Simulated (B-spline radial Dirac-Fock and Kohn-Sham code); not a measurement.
**Pu⁵⁺: M4-N45N45 lines in intermediate coupling**

System: the Pu⁵⁺ ion in the configuration 1s2 2s2 2p6 3s2 3p6 3d10 4s2 4p6 4d10 4f14 5s2 5p6 5d10 5f3 6s2 6p6.

The computed values come from a B-spline atomic structure program: Dirac-Fock ΔSCF + Breit + QED. The two-hole levels come from diagonalising the Coulomb interaction among the jj configurations; intensities are independent-particle Coulomb rates. Kinetic energies are from the vacuum level. Electron correlation is not included. Open outer shells are spectators and are not coupled to the holes.

```
kinetic energy (eV)  J  leading jj holes (weight)  leading LS term (weight)  intensity (%)
             2144.1  0                N4N4 (0.99)                ³P0 (0.51)            8.4
             2156.3  2                N4N4 (1.00)                ³F2 (0.62)           25.6
             2199.1  4                N4N5 (1.00)                ¹G4 (0.85)           28.9
             2200.0  1                N4N5 (1.00)                ³P1 (1.00)            8.9
             2202.1  2                N4N5 (1.00)                ³P2 (0.51)           13.2
             2206.9  3                N4N5 (1.00)                ³F3 (1.00)           14.4
             2239.1  0                N5N5 (0.99)                ¹S0 (0.51)            0.0
             2249.2  2                N5N5 (1.00)                ¹D2 (0.49)            0.4
             2253.6  4                N5N5 (1.00)                ³F4 (0.85)            0.1
```

The strongest line, by its leading LS label ¹G4, lies at 2199.1 eV. The mean weight of the leading component is 1.00 in jj and 0.71 in LS coupling, so jj labels describe these levels better.
